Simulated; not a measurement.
Geometry (Å), basis def2-QZVPPD:
```xyz
2

Te     0.00000     0.00000    -0.03157
H      0.00000     0.00000     1.64176
```

Output of a run of the program:

```
WARN dft: RAYON_NUM_THREADS=1 ignored (pool sized by the plan → 1); use --threads N
Functional definition: HF
integrals: 0.04 GiB planned
236 factors; integrals over basis functions are off by at most 2.9e0 eV
357 factors; integrals over basis functions are off by at most 8.4e-1 eV
mean field: 0.17 GiB planned
mean field evaluation 1: about -7271.0279 eV, gradient 1.0e1 eV
mean field evaluation 2: about -7271.2494 eV, gradient 2.9e0 eV
mean field evaluation 4: about -7271.2701 eV, gradient 2.4e-1 eV
mean field evaluation 8: about -7271.2686 eV, gradient 4.8e-1 eV
mean field -7271.27039364 eV, -267.2142583221 hartree, gradient 2.9e-6 eV, S^2 0.000000; 2 other end points of the search recorded, 0 dependent functions left out; unrestricted orbitals would lower it
mean field evaluation 16: about -7272.6377 eV, gradient 2.4e0 eV
unrestricted determinant -7272.78373906 eV, -267.2698727406 hartree, S^2 1.0271
9 core orbitals not correlated
reference -7271.27039364 eV, -267.2142583221 hartree; 3, 3 occupied and 112, 112 virtual orbitals, 357 factors
second order -3.09847979 eV of doubles, -0.00000000 eV of singles
Total energy: -7274.36887343 eV, -267.3281253541 hartree
```

Q: Write an input that produces this run.

A: Several could match; the one computed here: 
```yaml
crystal:
  periodic: [false, false, false]
  atoms:
    - {symbol: Te, position_ang: [-0.00000000, -0.00000000, -0.03157231]}
    - {symbol: H, position_ang: [0.00000000, 0.00000000, 1.64175989]}
basis:
  gaussian:
    orbitals: def2-QZVPPD.json
    fitting: {mean_field: def2-universal-jkfit, correlation: def2-QZVPPD-RIFIT.json}
total_charge: 1
magnetization: {spin_polarized: false}
correlation: {method: mp2, electrons: outside_noble_gas}
```A basis named .json is the Basis Set Exchange file of that set. The run is TeH⁺ held as a closed-shell singlet, which is not its ground state: with two electrons in the degenerate π pair, that is a triplet. The MP2 energy rests on the restricted determinant, although the log finds a lower, spin-broken one.

Keys are those of the program.
